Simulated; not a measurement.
Pb, configuration [Hg] 6p2. Method: scalar-relativistic Kohn-Sham, BLYP, spin-polarised, spherical densities, finite nucleus; open shells are filled with parallel spins first (spin-orbit coupling, left out, can overturn this in heavy ions); Fermi nuclear charge, rms radius 5.5012 fm; computed with a radial shooting solver on a logarithmic mesh with Libxc functionals.

Radial electron density D(r) = 4 pi r^2 rho(r):

```
   r/bohr * D(r) (the largest magnitude, 151, reaches the edge; | marks zero)
0.0009797 |   *
 0.001338 |      *
 0.001829 |         *
 0.002498 |              *
 0.003413 |                     *
   0.0047 |                            *
 0.006421 |                                   *
 0.008772 |                                        *
  0.01198 |                                         *
  0.01637 |                                      *
  0.02255 |                                    *
   0.0308 |                                           *
  0.04208 |                                                      *
  0.05749 |                                                      *
  0.07853 |                                             *
   0.1073 |                                               *
   0.1478 |                                                    *
   0.2019 |                                    *
   0.2758 |                              *
   0.3767 |                                  *
   0.5147 |                    *
   0.7031 |          *
   0.9683 |       *
    1.323 |    *
    1.807 | *
    2.469 |*
    3.373 *
    4.608 *
    6.346 *
    8.669 *
    11.84 *
```

D(r) has 4 maxima, at r = 0.0105, 0.0498, 0.137, 0.353 bohr, and minima at 0.0206, 0.0885, 0.251 bohr, inside which lie 1.88, 11.01, 30.04 electrons.

Timing: the run behind this took 0.32 s of wall time on one thread (processor not recorded).
